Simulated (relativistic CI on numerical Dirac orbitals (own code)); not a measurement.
## Electric-dipole lines of Ts57+

These numbers are calculated, not measured: Dirac-Coulomb-Breit CI, separate exchange-only KLI orbitals for each configuration, QED by a radiative potential, unscaled Slater integrals (own radial code, finite nucleus).

Configuration list (outside the closed core [Kr]): 4d¹⁰4f¹⁴, 4d¹⁰4f¹³5s, 4d¹⁰4f¹²5s², 4d¹⁰4f¹³5p, 4d¹⁰4f¹²5s5p, 4d⁹4f¹⁴5s, 4d⁹4f¹³5s², 4d¹⁰4f¹³5d, 4d¹⁰4f¹²5s5d, 4d¹⁰4f¹²5p², 4d⁹4f¹³5s5p, 4d⁹4f¹⁴5p, 4d¹⁰4f¹³5f, 4d¹⁰4f¹²5p5d, 4d⁸4f¹⁴5s², 4d¹⁰4f¹³6s. Levels of other configurations are missing.

```csv
λ vac (Å),Lower,Upper,A (s⁻¹),gf,Branching (%)
18.002,4d¹⁰4f¹³5s ³F°3 [5],4d⁹4f¹⁴5s ³D2 [92],9.50e+12,2.31e+00,92.2
21.146,4d¹⁰4f¹³5p ³D3 [6],4d⁹4f¹⁴5p ³P°2 [87],1.49e+13,5.01e+00,98.7
21.270,4d¹⁰4f¹³5p ³G4 [7],4d⁹4f¹⁴5p ³F°3 [85],7.86e+12,3.73e+00,61.3
21.455,4d¹⁰4f¹³5s ¹F°3 [3],4d⁹4f¹⁴5s ¹D2 [33],7.50e+12,2.59e+00,93.4
21.470,4d¹⁰4f¹³5p ³G3 [8],4d¹⁰4f¹³5d ³G°3 [96],5.47e+12,2.65e+00,55.5
21.495,4d¹⁰4f¹³5p ³D3 [6],4d¹⁰4f¹³5d ³G°4 [83],4.02e+12,2.51e+00,41.2
21.514,4d¹⁰4f¹³5s ³F°4 [2],4d⁹4f¹⁴5s ³D3 [32],6.09e+12,2.96e+00,83.0
21.534,4d¹⁰4f¹³5p ³G4 [7],4d¹⁰4f¹³5d ³G°4 [83],5.64e+12,3.53e+00,57.8
21.659,4d¹⁰4f¹³5p ³G3 [8],4d¹⁰4f¹³5d ³H°4 [93],9.60e+12,6.08e+00,99.0
21.676,4d¹⁰4f¹³5p ³G4 [7],4d¹⁰4f¹³5d ³H°5 [82],9.59e+12,7.43e+00,99.1
23.820,4d¹⁰4f¹²5s² ³F3 [19],4d¹⁰4f¹²5s5p ³G°4 [198],6.84e+12,5.24e+00,74.1
23.867,4d¹⁰4f¹²5s² ¹D2 [12],4d¹⁰4f¹²5s5p ¹F°3 [149],8.28e+12,4.95e+00,90.0
23.876,4d¹⁰4f¹²5s² ³H5 [14],4d¹⁰4f¹²5s5p ³H°5 [190],7.22e+12,6.79e+00,93.0
23.895,4d¹⁰4f¹²5s² ³F4 [11],4d¹⁰4f¹²5s5p ³G°5 [140],8.25e+12,7.77e+00,91.5
23.896,4d¹⁰4f¹²5s² ³H6 [10],4d¹⁰4f¹²5s5p ³H°6 [138],7.94e+12,8.84e+00,99.9
23.904,4d¹⁰4f¹²5s² ¹G4 [17],4d¹⁰4f¹²5s5p ¹G°4 [195],6.34e+12,4.88e+00,86.8
23.928,4d¹⁰4f¹²5s² ³H5 [14],4d¹⁰4f¹²5s5p ³I°6 [187],7.38e+12,8.24e+00,91.1
23.961,4d¹⁰4f¹²5s² ¹G4 [17],4d¹⁰4f¹²5s5p ³G°5 [193],8.08e+12,7.65e+00,93.0
23.985,4d¹⁰4f¹²5s² ³H6 [10],4d¹⁰4f¹²5s5p ³I°7 [134],9.10e+12,1.18e+01,100.0
23.999,4d¹⁰4f¹²5s² ³F4 [11],4d¹⁰4f¹²5s5p ³F°4 [139],4.44e+12,3.45e+00,99.9
24.080,4d¹⁰4f¹²5s² ³F4 [11],4d¹⁰4f¹²5s5p ³D°3 [136],5.81e+12,3.54e+00,94.6
24.100,4d¹⁰4f¹³5s ³F°4 [2],4d¹⁰4f¹³5p ³F4 [20],4.00e+12,3.13e+00,59.0
24.165,4d¹⁰4f¹²5s² ³H6 [10],4d¹⁰4f¹²5s5p ³G°5 [130],4.76e+12,4.58e+00,86.1
24.169,4d¹⁰4f¹³5s ¹F°3 [3],4d¹⁰4f¹³5p ³F4 [20],2.77e+12,2.18e+00,40.9
24.231,4d¹⁰4f¹³5s ³F°2 [4],4d¹⁰4f¹³5p ³F2 [27],4.85e+12,2.13e+00,76.9
24.323,4d¹⁰4f¹³5s ¹F°3 [3],4d¹⁰4f¹³5p ¹F3 [18],4.75e+12,2.95e+00,82.1
24.331,4d¹⁰4f¹³5s ³F°4 [2],4d¹⁰4f¹³5p ³G5 [16],6.61e+12,6.46e+00,100.0
24.335,4d¹⁰4f¹³5s ³F°3 [5],4d¹⁰4f¹³5p ³G4 [26],6.61e+12,5.28e+00,99.9
24.453,4d¹⁰4f¹³5s ¹F°3 [3],4d¹⁰4f¹³5p ¹D2 [15],4.93e+12,2.21e+00,99.9
49.596,4d¹⁰4f¹³5p ³G5 [16],4d¹⁰4f¹³5d ³H°6 [98],1.30e+12,6.25e+00,99.5
```

Terms are leading LS components. Brackets give the number of a level in order of energy, since labels repeat. The list gives strong lines, with weight on those to low levels, without lines whose two gauges differ by over a factor of 2.5, among the lowest 200 of 1500 levels, so that lines to higher ones, which can be the strongest, are missing. Levels whose partners in the same complex of configurations lie outside the list can be far off, and so can their lines. Rates are taken at the computed energies, electric ones in the length gauge.

At this charge energies of transitions that change n are usually good to better than 1 %, and those within a shell (Δn = 0) to a few per cent.

LS names give the leading component of a level, which can be under half, so a name can repeat, a term be missing and a line seem to break the LS rules.

The run behind this took 1.5 s of wall time on one thread (processor not recorded).
